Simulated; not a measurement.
Gas-phase reaction in SMILES: [CH3][Ge]([CH3])([F])[F] -> [CH3][Ge]([CH3])[F] + F atom (the F-Ge bond breaks)

Wanted: bond dissociation energy (electronic), in kcal/mol. Conventions: open shells spin-unrestricted; spin-orbit terms left out; LANL2DZ with its own core potentials from Na on; non-relativistic; dispersion terms only where a functional's name holds one. Ab initio and DFT rows: single points at B3LYP-D3(BJ) geometries.

```csv
species,coefficient,"E at B3LYP/LANL2DZ, Eh","E at PBE0/def2-TZVPD, Eh"
[CH3][Ge]([CH3])([F])[F],-1,-283.40770,-2356.19228
[CH3][Ge]([CH3])[F],+1,-183.45901,-2256.30437
F atom,+1,-99.74999,-99.67703
```

 1 Eh = 627.5095 kcal/mol.

Question: Work the quantity out at each level.

Answer: 
- B3LYP/LANL2DZ: the sum of coefficient times E is 0.19870 Eh, or 124.69 kcal/mol. Result: 124.7 kcal/mol.
- PBE0/def2-TZVPD: the sum of coefficient times E is 0.21088 Eh, or 132.33 kcal/mol. Result: 132.3 kcal/mol.
